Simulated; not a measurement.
Reactions of CH8AlFSi2, SMILES `F[CH]([AlH2])[SiH2][SiH3]`.

Isolated molecules relaxed with PBE0-D4/def2-TZVP; ΔE leaves out vibrations. CCSD(T)/CBS is the MP2 limit (def2-TZVPP, def2-QZVPP) plus CCSD(T) − MP2 in def2-TZVPP, frozen cores. This one scheme is used for every species. DFT in def2-TZVPP. B3LYP here is the variant with VWN-RPA as its local correlation; programs differ in this. For Ge, Se outer-core shells are correlated without core-valence functions, which leaves a few kJ/mol of doubt a bond. Scalar relativity is left out up to krypton. Each species was taken in one conformer, which may not be the lowest. Close contacts that the SMILES don't draw, and that count in the energies: Al···F 1.96 Å in `F[CH](F)[AlH2]`.

```
                                                                                                   reaction  HF/CBS(def2) (kJ/mol)  B3LYP-D4 (kJ/mol)
                                   `F[CH]([AlH2])[SiH2][SiH3]` + CH₃SH → `CS[SiH3]` + `F[CH]([AlH2])[SiH3]`                    -64                -51
                            `F[CH]([AlH2])[SiH2][SiH3]` + `OB(O)O` → `OB(O)O[SiH3]` + `F[CH]([AlH2])[SiH3]`                   -119                -86
                              `F[CH]([AlH2])[SiH2][SiH3]` + `B1CN1` → `[SiH3]N1BC1` + `F[CH]([AlH2])[SiH3]`                    -96                -68
              `F[CH]([AlH2])[SiH2][SiH3]` + `N[SiH2]O[SiH3]` → `[AlH2][NH][SiH2]O[SiH3]` + `FC[SiH2][SiH3]`                   -133               -117
                              `F[CH]([AlH2])[SiH2][SiH3]` + `CCNCF` → `FCN[SiH2][SiH3]` + `CC[CH](F)[AlH2]`                    -88                -74
                                         `F[CH]([AlH2])[SiH2][SiH3]` + H–F → `[F][AlH2]` + `FC[SiH2][SiH3]`                   -231               -201
                           `F[CH]([AlH2])[SiH2][SiH3]` + disilane → `[AlH2][SiH2][SiH3]` + `FC[SiH2][SiH3]`                    -27                -19
                            `F[CH]([AlH2])[SiH2][SiH3]` + `N=C(N)O` → `N=C(O)[NH][AlH2]` + `FC[SiH2][SiH3]`                   -135               -118
`F[CH]([AlH2])[SiH2][SiH3]` + `[F][GeH2][SiH2][SiH3]` → `[SiH3][SiH2][GeH2][SiH2][SiH3]` + `F[CH](F)[AlH2]`                     94                 68
                                  `F[CH]([AlH2])[SiH2][SiH3]` + H₂Se → `[SiH3][SiH2][SeH]` + `F[CH2][AlH2]`                    -82                -67
```

Q: Give the CCSD(T)/CBS values in the same order. (Best estimate.)

A: Computed: -53, -86, -69, -118, -76, -198, -22, -121, 65, -70 kJ/mol.

Largest T1 diagnostic: 0.014, for `N=C(O)[NH][AlH2]`.

Wall-clock times of runs on species here (2 to 17 atoms): PBE0-D4/def2-TZVPP single point (26 runs), 0.15 to 5.5 s each on 2 to 4 threads, plus one NVIDIA H100 GPU for one of the runs; CCSD(T)/def2-QZVPP single point (6 runs), 0.75 s to 8.6 min each on 2 to 4 threads, plus one NVIDIA H100 GPU for one of the runs; PBE0-D4/def2-TZVP relaxation (26 runs), 0.76 to 94 s each on 2 to 4 threads, plus one NVIDIA H100 GPU for one of the runs; PBE0-D4/def2-TZVP vibrational analysis (18 runs), 1.2 s to 3 min each on 2 to 4 threads. They ran on various AMD EPYC, Arm Neoverse and Intel Xeon processors (where recorded). Some hosts and some GPUs were shared, and the program was a development build.
